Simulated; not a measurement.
All-electron atom: Lr47+ in [Kr] 4d10 4f10. All-electron calculation, scalar-relativistic Kohn-Sham, SCAN, spin-polarised, spherical densities, finite nucleus; open shells are filled with parallel spins first (spin-orbit coupling, left out, can overturn this in heavy ions); meta-GGA in the generalised Kohn-Sham scheme; Fermi nuclear charge, rms radius 5.95 fm (estimated from 0.836 A^(1/3) + 0.57 fm). Program: a radial shooting solver on a logarithmic mesh with Libxc functionals.

Normalised radial functions P(r) = r R(r), r in bohr:

r	4f down
0.0005514	0.0000
0.0006217	0.0000
0.0007009	0.0000
0.0007903	0.0000
0.000891	0.0000
0.001005	0.0000
0.001133	0.0000
0.001277	0.0000
0.00144	0.0000
0.001624	0.0000
0.001831	0.0000
0.002064	0.0000
0.002327	0.0000
0.002624	0.0000
0.002958	0.0000
0.003309	0.0000
0.003731	0.0000
0.004207	0.0000
0.004743	0.0001
0.005348	0.0001
0.006029	0.0001
0.006798	0.0002
0.007665	0.0003
0.008642	0.0005
0.009744	0.0008
0.01099	0.0012
0.01239	0.0018
0.01397	0.0027
0.01575	0.0042
0.01775	0.0063
0.02002	0.0095
0.02257	0.0142
0.02545	0.0211
0.02869	0.0312
0.03235	0.0457
0.03648	0.0663
0.04113	0.0952
0.04637	0.1351
0.05228	0.1895
0.05895	0.2618
0.06646	0.3559
0.07494	0.4755
0.08449	0.6234
0.09526	0.7994
0.1074	1.0012
0.1211	1.2222
0.1365	1.4512
0.1527	1.6588
0.1722	1.8520
0.1942	1.9944
0.2189	2.0644
0.2468	2.0465
0.2783	1.9348
0.3138	1.7356
0.3538	1.4689
0.3989	1.1652
0.4497	0.8592
0.5071	0.5828
0.5717	0.3598
0.6446	0.1995
0.7268	0.0980
0.8195	0.0419
0.9239	0.0153

4f down: eigenvalue -2459.1 eV, 0 radial nodes, <r> = 0.268 bohr, 90 % of the charge inside 0.402 bohr.

Run time: the calculation behind this needed 0.22 s of wall time on one thread (processor not recorded).
